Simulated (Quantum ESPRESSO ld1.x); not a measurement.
Results of a calculation; reference values are marked as such.
Species: the uranium ion U4+. Configuration: [Rn] 5f2. Code: ld1.x of Quantum ESPRESSO 7.5. Model: scalar-relativistic Kohn-Sham, LDA (Slater exchange, Perdew-Zunger correlation), spin-polarised, spherical densities, point nucleus; open shells are filled with parallel spins first.

Normalised radial functions P(r) = r R(r), r in bohr:

```
   r/bohr * 6p down, o 5f down (the largest magnitude, 0.88, reaches the edge; | marks zero, & curves that meet)
 0.001885                             &
 0.002998                             &
 0.004768                             o*
 0.007583                             o *
  0.01206                             o  *
  0.01918                             o   *
  0.03051                             o    *
  0.04852                             |o *
  0.07717                         *   |  o
   0.1227                      *      |      o
   0.1952                             |   *        o
   0.3104                             |        * o
   0.4937                  *    o     |
   0.7852    o                 *      |
    1.249  o                          |                      *
    1.986             o               |                       *
    3.159                         o   |     *
    5.024                             &
     7.99                             &
```

6p down: eigenvalue -57.935 eV, 4 radial nodes at r = 0.0595, 0.169, 0.390, 0.882 bohr, <r> = 1.73 bohr, 90 % of the charge inside 2.47 bohr. 5f down (empty): eigenvalue -39.449 eV, 1 radial node at r = 0.437 bohr, <r> = 1.33 bohr, 90 % of the charge inside 2.09 bohr.

Run time: the run behind this took 0.96 s on one thread (processor not recorded).
